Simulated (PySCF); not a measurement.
PySCF job for C4H4N, SMILES C1=C[N]C=C1, multiplicity 2, M06-2X/def2-TZVP. Geometry: r2SCAN-D4/def2-SVP. The isomer is the one that the SMILES or the coordinates give; other isomers of the formula were not compared.

```python
import numpy as np
from pyscf import gto, scf, dft, lo
from pyscf.data import radii
from pyscf.prop.polarizability import uks as pol

mol = gto.M(
    atom='''
    C     0.00000000    0.68316204    0.98603851
    C    -0.00000000    1.06334279   -0.42715339
    N    -0.00000000    0.00000005   -1.24876797
    C     0.00000000   -1.06334276   -0.42715347
    C    -0.00000000   -0.68316212    0.98603845
    H    -0.00000000    1.35979576    1.84114748
    H     0.00000001    2.08375712   -0.82376974
    H     0.00000000   -2.08375705   -0.82376991
    H    -0.00000000   -1.35979591    1.84114736
    ''',
    basis='def2-TZVP',
    charge=0,
    spin=1,
    max_memory=1600,
    verbose=4,
)
mf = dft.UKS(mol, xc='m06-2x').density_fit(auxbasis='def2-universal-jkfit')
mf.grids.level = 4
mf.conv_tol = 1e-10
mf.max_cycle = 100
mf.kernel()
fine, coarse = mf.grids, dft.Grids(mol).set(level=1).build(with_non0tab=True)
for _ in range(3):  # follow internal instabilities
    mf.grids = coarse
    mo, _, stable, _ = mf.stability(return_status=True, nroots=4)
    mf.grids = fine
    if stable:
        break
    mf.kernel(mf.make_rdm1(mo, mf.mo_occ))
mf.analyze()

# [left out here: the lines that compute and print the populations, bond orders and multipoles]
```

It prints:

```
[...]
spin_pop of  3 C 4f+1      0.00006
spin_pop of  3 C 4f+2      0.00002
spin_pop of  3 C 4f+3     -0.00001
spin_pop of  4 C 1s       -0.00000
spin_pop of  4 C 2s       -0.00100
spin_pop of  4 C 3s       -0.00006
spin_pop of  4 C 4s       -0.00000
spin_pop of  4 C 5s        0.00000
spin_pop of  4 C 2px       0.09684
spin_pop of  4 C 2py       0.00035
spin_pop of  4 C 2pz      -0.00620
spin_pop of  4 C 3px       0.00094
spin_pop of  4 C 3py       0.00003
spin_pop of  4 C 3pz       0.00000
spin_pop of  4 C 4px       0.00001
spin_pop of  4 C 4py      -0.00000
spin_pop of  4 C 4pz       0.00001
spin_pop of  4 C 3dxy      0.00009
spin_pop of  4 C 3dyz     -0.00000
spin_pop of  4 C 3dz^2    -0.00010
spin_pop of  4 C 3dxz      0.00028
spin_pop of  4 C 3dx2-y2   -0.00003
spin_pop of  4 C 4dxy      0.00001
spin_pop of  4 C 4dyz     -0.00000
spin_pop of  4 C 4dz^2    -0.00001
spin_pop of  4 C 4dxz      0.00001
spin_pop of  4 C 4dx2-y2   -0.00000
spin_pop of  4 C 4f-3     -0.00001
spin_pop of  4 C 4f-2     -0.00001
spin_pop of  4 C 4f-1     -0.00000
spin_pop of  4 C 4f+0     -0.00000
spin_pop of  4 C 4f+1      0.00001
spin_pop of  4 C 4f+2     -0.00001
spin_pop of  4 C 4f+3      0.00006
spin_pop of  5 H 1s       -0.00483
spin_pop of  5 H 2s        0.00001
spin_pop of  5 H 3s        0.00003
spin_pop of  5 H 2px       0.00003
spin_pop of  5 H 2py      -0.00000
spin_pop of  5 H 2pz      -0.00000
spin_pop of  6 H 1s       -0.01864
spin_pop of  6 H 2s        0.00002
spin_pop of  6 H 3s        0.00011
spin_pop of  6 H 2px       0.00014
spin_pop of  6 H 2py      -0.00006
spin_pop of  6 H 2pz      -0.00001
spin_pop of  7 H 1s       -0.01864
spin_pop of  7 H 2s        0.00002
spin_pop of  7 H 3s        0.00011
spin_pop of  7 H 2px       0.00014
spin_pop of  7 H 2py      -0.00006
spin_pop of  7 H 2pz      -0.00001
spin_pop of  8 H 1s       -0.00483
spin_pop of  8 H 2s        0.00001
spin_pop of  8 H 3s        0.00003
spin_pop of  8 H 2px       0.00003
spin_pop of  8 H 2py      -0.00000
spin_pop of  8 H 2pz      -0.00000
 ** Mulliken Spin Density (per atom)  **
spin density of  0 C =      0.09120
spin density of  1 C =      0.49830
spin density of  2 N =     -0.13261
spin density of  3 C =      0.49830
spin density of  4 C =      0.09120
spin density of  5 H =     -0.00476
spin density of  6 H =     -0.01843
spin density of  7 H =     -0.01843
spin density of  8 H =     -0.00476
 ** Mulliken pop alpha/beta on meta-lowdin orthogonal AOs **
 ** Mulliken pop       alpha | beta **
pop of  0 C 1s        0.99997 | 0.99997
pop of  0 C 2s        0.50082 | 0.50183
pop of  0 C 3s        0.00180 | 0.00186
pop of  0 C 4s        0.00016 | 0.00017
pop of  0 C 5s        0.00003 | 0.00003
pop of  0 C 2px       0.56163 | 0.46479
pop of  0 C 2py       0.53015 | 0.52981
pop of  0 C 2pz       0.52279 | 0.52899
pop of  0 C 3px       0.00261 | 0.00167
pop of  0 C 3py       0.00232 | 0.00229
pop of  0 C 3pz       0.00206 | 0.00206
pop of  0 C 4px       0.00005 | 0.00004
pop of  0 C 4py       0.00035 | 0.00036
pop of  0 C 4pz       0.00031 | 0.00031
pop of  0 C 3dxy      0.00058 | 0.00049
pop of  0 C 3dyz      0.00034 | 0.00034
pop of  0 C 3dz^2     0.00088 | 0.00097
pop of  0 C 3dxz      0.00045 | 0.00017
pop of  0 C 3dx2-y2    0.00100 | 0.00102
pop of  0 C 4dxy      0.00006 | 0.00004
pop of  0 C 4dyz      0.00031 | 0.00031
pop of  0 C 4dz^2     0.00011 | 0.00012
pop of  0 C 4dxz      0.00002 | 0.00001
pop of  0 C 4dx2-y2    0.00008 | 0.00008
pop of  0 C 4f-3      0.00027 | 0.00028
pop of  0 C 4f-2      0.00003 | 0.00004
pop of  0 C 4f-1      0.00036 | 0.00036
pop of  0 C 4f+0      0.00012 | 0.00013
pop of  0 C 4f+1      0.00007 | 0.00006
pop of  0 C 4f+2      0.00025 | 0.00026
pop of  0 C 4f+3      0.00011 | 0.00005
pop of  1 C 1s        0.99998 | 0.99997
pop of  1 C 2s        0.51711 | 0.49828
pop of  1 C 3s        0.00259 | 0.00280
pop of  1 C 4s        0.00040 | 0.00038
pop of  1 C 5s        0.00006 | 0.00006
pop of  1 C 2px       0.64935 | 0.20027
pop of  1 C 2py       0.52993 | 0.51410
pop of  1 C 2pz       0.49758 | 0.48533
pop of  1 C 3px       0.00295 | 0.00024
pop of  1 C 3py       0.00266 | 0.00252
pop of  1 C 3pz       0.00445 | 0.00434
pop of  1 C 4px       0.00008 | 0.00000
pop of  1 C 4py       0.00046 | 0.00046
pop of  1 C 4pz       0.00020 | 0.00020
pop of  1 C 3dxy      0.00089 | 0.00134
pop of  1 C 3dyz      0.00082 | 0.00087
pop of  1 C 3dz^2     0.00111 | 0.00118
pop of  1 C 3dxz      0.00111 | 0.00088
pop of  1 C 3dx2-y2    0.00125 | 0.00161
pop of  1 C 4dxy      0.00009 | 0.00002
pop of  1 C 4dyz      0.00024 | 0.00025
pop of  1 C 4dz^2     0.00023 | 0.00022
pop of  1 C 4dxz      0.00001 | 0.00000
pop of  1 C 4dx2-y2    0.00006 | 0.00007
pop of  1 C 4f-3      0.00040 | 0.00039
pop of  1 C 4f-2      0.00001 | 0.00000
pop of  1 C 4f-1      0.00010 | 0.00010
pop of  1 C 4f+0      0.00023 | 0.00024
pop of  1 C 4f+1      0.00007 | 0.00001
pop of  1 C 4f+2      0.00025 | 0.00024
pop of  1 C 4f+3      0.00013 | 0.00014
pop of  2 N 1s        0.99998 | 0.99998
pop of  2 N 2s        0.70852 | 0.71262
pop of  2 N 3s        0.00564 | 0.00538
pop of  2 N 4s        0.00021 | 0.00024
pop of  2 N 5s        0.00002 | 0.00001
pop of  2 N 2px       0.55471 | 0.65520
pop of  2 N 2py       0.53417 | 0.55229
pop of  2 N 2pz       0.77663 | 0.78699
pop of  2 N 3px       0.00193 | 0.00212
pop of  2 N 3py       0.00282 | 0.00281
pop of  2 N 3pz       0.00438 | 0.00407
pop of  2 N 4px       0.00004 | 0.00003
pop of  2 N 4py       0.00011 | 0.00011
pop of  2 N 4pz       0.00019 | 0.00018
pop of  2 N 3dxy      0.00042 | 0.00000
pop of  2 N 3dyz      0.00219 | 0.00227
pop of  2 N 3dz^2     0.00174 | 0.00178
pop of  2 N 3dxz      0.00169 | 0.00190
pop of  2 N 3dx2-y2    0.00094 | 0.00095
pop of  2 N 4dxy      0.00002 | 0.00000
pop of  2 N 4dyz      0.00008 | 0.00008
pop of  2 N 4dz^2     0.00009 | 0.00009
pop of  2 N 4dxz      0.00002 | 0.00004
pop of  2 N 4dx2-y2    0.00016 | 0.00015
pop of  2 N 4f-3      0.00010 | 0.00010
pop of  2 N 4f-2      0.00000 | 0.00000
pop of  2 N 4f-1      0.00002 | 0.00002
pop of  2 N 4f+0      0.00005 | 0.00005
pop of  2 N 4f+1      0.00002 | 0.00002
pop of  2 N 4f+2      0.00038 | 0.00038
pop of  2 N 4f+3      0.00008 | 0.00008
pop of  3 C 1s        0.99998 | 0.99997
pop of  3 C 2s        0.51711 | 0.49828
pop of  3 C 3s        0.00259 | 0.00280
pop of  3 C 4s        0.00040 | 0.00038
pop of  3 C 5s        0.00006 | 0.00006
pop of  3 C 2px       0.64935 | 0.20027
pop of  3 C 2py       0.52993 | 0.51410
pop of  3 C 2pz       0.49758 | 0.48533
pop of  3 C 3px       0.00295 | 0.00024
pop of  3 C 3py       0.00266 | 0.00252
pop of  3 C 3pz       0.00445 | 0.00434
pop of  3 C 4px       0.00008 | 0.00000
pop of  3 C 4py       0.00046 | 0.00046
pop of  3 C 4pz       0.00020 | 0.00020
pop of  3 C 3dxy      0.00089 | 0.00134
pop of  3 C 3dyz      0.00082 | 0.00087
pop of  3 C 3dz^2     0.00111 | 0.00118
pop of  3 C 3dxz      0.00111 | 0.00088
pop of  3 C 3dx2-y2    0.00125 | 0.00161
pop of  3 C 4dxy      0.00009 | 0.00002
pop of  3 C 4dyz      0.00024 | 0.00025
pop of  3 C 4dz^2     0.00023 | 0.00022
pop of  3 C 4dxz      0.00001 | 0.00000
pop of  3 C 4dx2-y2    0.00006 | 0.00007
pop of  3 C 4f-3      0.00040 | 0.00039
pop of  3 C 4f-2      0.00001 | 0.00000
pop of  3 C 4f-1      0.00010 | 0.00010
pop of  3 C 4f+0      0.00023 | 0.00024
pop of  3 C 4f+1      0.00007 | 0.00001
pop of  3 C 4f+2      0.00025 | 0.00024
pop of  3 C 4f+3      0.00013 | 0.00014
pop of  4 C 1s        0.99997 | 0.99997
pop of  4 C 2s        0.50082 | 0.50183
pop of  4 C 3s        0.00180 | 0.00186
pop of  4 C 4s        0.00016 | 0.00017
pop of  4 C 5s        0.00003 | 0.00003
pop of  4 C 2px       0.56163 | 0.46479
pop of  4 C 2py       0.53015 | 0.52981
pop of  4 C 2pz       0.52279 | 0.52899
pop of  4 C 3px       0.00261 | 0.00167
pop of  4 C 3py       0.00232 | 0.00229
pop of  4 C 3pz       0.00206 | 0.00206
pop of  4 C 4px       0.00005 | 0.00004
pop of  4 C 4py       0.00035 | 0.00036
pop of  4 C 4pz       0.00031 | 0.00031
pop of  4 C 3dxy      0.00058 | 0.00049
pop of  4 C 3dyz      0.00034 | 0.00034
pop of  4 C 3dz^2     0.00088 | 0.00097
pop of  4 C 3dxz      0.00045 | 0.00017
pop of  4 C 3dx2-y2    0.00100 | 0.00102
pop of  4 C 4dxy      0.00006 | 0.00004
pop of  4 C 4dyz      0.00031 | 0.00031
pop of  4 C 4dz^2     0.00011 | 0.00012
pop of  4 C 4dxz      0.00002 | 0.00001
pop of  4 C 4dx2-y2    0.00008 | 0.00008
pop of  4 C 4f-3      0.00027 | 0.00028
pop of  4 C 4f-2      0.00003 | 0.00004
pop of  4 C 4f-1      0.00036 | 0.00036
pop of  4 C 4f+0      0.00012 | 0.00013
pop of  4 C 4f+1      0.00007 | 0.00006
pop of  4 C 4f+2      0.00025 | 0.00026
pop of  4 C 4f+3      0.00011 | 0.00005
pop of  5 H 1s        0.42703 | 0.43186
pop of  5 H 2s        0.00266 | 0.00265
pop of  5 H 3s        0.00143 | 0.00140
pop of  5 H 2px       0.00008 | 0.00005
pop of  5 H 2py       0.00016 | 0.00016
pop of  5 H 2pz       0.00026 | 0.00027
pop of  6 H 1s        0.41927 | 0.43791
pop of  6 H 2s        0.00327 | 0.00324
pop of  6 H 3s        0.00162 | 0.00150
pop of  6 H 2px       0.00014 | 0.00001
pop of  6 H 2py       0.00037 | 0.00043
pop of  6 H 2pz       0.00014 | 0.00016
pop of  7 H 1s        0.41927 | 0.43791
pop of  7 H 2s        0.00327 | 0.00324
pop of  7 H 3s        0.00162 | 0.00150
pop of  7 H 2px       0.00014 | 0.00001
pop of  7 H 2py       0.00037 | 0.00043
pop of  7 H 2pz       0.00014 | 0.00016
pop of  8 H 1s        0.42703 | 0.43186
pop of  8 H 2s        0.00266 | 0.00265
pop of  8 H 3s        0.00143 | 0.00140
pop of  8 H 2px       0.00008 | 0.00005
pop of  8 H 2py       0.00016 | 0.00016
pop of  8 H 2pz       0.00026 | 0.00027
In total            18.00000 | 17.00000
 [note: PySCF takes these on meta-Lowdin orbitals]
 ** Mulliken atomic charges   ( Nelec_alpha | Nelec_beta ) **
charge of  0C =     -0.16900  (     3.13010      3.03890 )
charge of  1C =      0.06869  (     3.21480      2.71650 )
charge of  2N =     -0.32729  (     3.59734      3.72995 )
charge of  3C =      0.06869  (     3.21480      2.71650 )
charge of  4C =     -0.16900  (     3.13010      3.03890 )
charge of  5H =      0.13201  (     0.43161      0.43638 )
charge of  6H =      0.13194  (     0.42481      0.44325 )
charge of  7H =      0.13194  (     0.42481      0.44325 )
charge of  8H =      0.13201  (     0.43161      0.43638 )
Dipole moment(X, Y, Z, Debye):  0.00000, -0.00000,  2.06227
Mulliken charges [-0.1737  0.0034 -0.2893  0.0034 -0.1737  0.1537  0.1614  0.1614  0.1537] spin [ 0.0848  0.506  -0.1436  0.506   0.0848 -0.0035 -0.0155 -0.0155 -0.0035]
lowdin charges [-0.1663 -0.1402  0.0619 -0.1402 -0.1663  0.1404  0.1352  0.1352  0.1404] spin [ 0.12    0.4102 -0.0535  0.4102  0.12   -0.0012 -0.0022 -0.0022 -0.0012]
meta_lowdin charges [-0.169   0.0687 -0.3273  0.0687 -0.169   0.132   0.1319  0.1319  0.132 ] spin [ 0.0912  0.4983 -0.1326  0.4983  0.0912 -0.0048 -0.0184 -0.0184 -0.0048]
bond order C1-C2: Mayer 1.162, Wiberg (Lowdin) 1.350
bond order C1-N3: Mayer 0.030, Wiberg (Lowdin) 0.213
bond order C2-N3: Mayer 1.450, Wiberg (Lowdin) 1.777
bond order C1-C4: Mayer 0.029, Wiberg (Lowdin) 0.324
bond order C2-C4: Mayer 0.106, Wiberg (Lowdin) 0.444
bond order N3-C4: Mayer 1.450, Wiberg (Lowdin) 1.777
bond order C1-C5: Mayer 1.714, Wiberg (Lowdin) 1.826
bond order C2-C5: Mayer 0.029, Wiberg (Lowdin) 0.324
bond order N3-C5: Mayer 0.030, Wiberg (Lowdin) 0.213
bond order C4-C5: Mayer 1.162, Wiberg (Lowdin) 1.350
bond order C1-H6: Mayer 0.941, Wiberg (Lowdin) 0.857
bond order C2-H7: Mayer 0.959, Wiberg (Lowdin) 0.878
bond order C4-H8: Mayer 0.959, Wiberg (Lowdin) 0.878
bond order C5-H9: Mayer 0.941, Wiberg (Lowdin) 0.857
dipole / D [ 0.     -0.      2.0623] traceless quadrupole (Buckingham) / D A [[-4.1916  0.     -0.    ]
 [ 0.      8.758   0.    ]
 [-0.      0.     -4.5664]]
ESP charges [-0.3101  0.3542 -0.6147  0.3542 -0.3101  0.1872  0.0761  0.0761  0.1872]
Isotropic polarizability 47.8135815354
Polarizability anisotropy 26.6737877937
```

The calculation finished and met its thresholds.

Cost: about 12 core-minutes (a rough figure).
